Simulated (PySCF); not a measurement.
**[Nd(Cp)]+ at several levels of theory**

Computed with PySCF 2.14.0 (density fitting, no spin-orbit coupling) at the geometry relaxed with PBE0:

```xyz
11
[Nd(Cp)]+ (singlet in the valence; each metal's 4f electrons, 4 of them, lie in its core potential, out of spins and levels)
Nd    0.0000    0.0000   -0.7481
C     1.2067    0.0000    1.7214
C     0.3729    1.1476    1.7214
C    -0.9762    0.7093    1.7214
C    -0.9762   -0.7093    1.7214
C     0.3729   -1.1476    1.7214
H     2.2971    0.0000    1.7834
H     0.7098    2.1847    1.7834
H    -1.8584    1.3502    1.7834
H    -1.8584   -1.3502    1.7834
H     0.7098   -2.1847    1.7834
```

| level | basis | state | HOMO (eV) | gap (eV) | charge on Nd1 (e) | population of f-type functions on Nd1 (polarisation alone where 4f lies in the core) | dipole about the centre of mass (D) | largest force component (eV/Å) |
| --- | --- | --- | --- | --- | --- | --- | --- | --- |
| PBE0 | Nd lcecp-0-SVP with ECP50, C def2-SVP, H def2-SVP | singlet | – | – | 1.10 | 0.02 | 6.25 | 0.00 |
| TPSSh | the same | singlet | – | – | 1.08 | 0.02 | 6.14 | 0.26 |
| CAM-B3LYP | the same | singlet | – | – | 1.09 | 0.02 | 6.54 | 0.19 |

In the lcecp rows the 4f levels are missing from HOMO and gap, and the state counts the valence alone.

Charges are Mulliken's, which hang on the basis. The relaxation used the grid (50, 194), these runs (75, 302) or, all-electron (x2c bases, spin-free X2C Hamiltonian), (99, 590).

(1) What does PBE0 with Nd lcecp-0-TZVP with ECP50, C def2-TZVP, H def2-TZVP give here?

An lcecp potential fixes the number of 4f electrons, so in runs with it no electron can move into or out of that shell; real Nd(II) is rare or takes another configuration.

Answers

(1) state singlet, charge on Nd1 (e) 1.32, population of f-type functions on Nd1 (polarisation alone where 4f lies in the core) 0.02, dipole about the centre of mass (D) 6.22, largest force component (eV/Å) 0.34. Time: 27 s on 2 threads of Arm Neoverse V1 (shared host), from free ions and atoms.
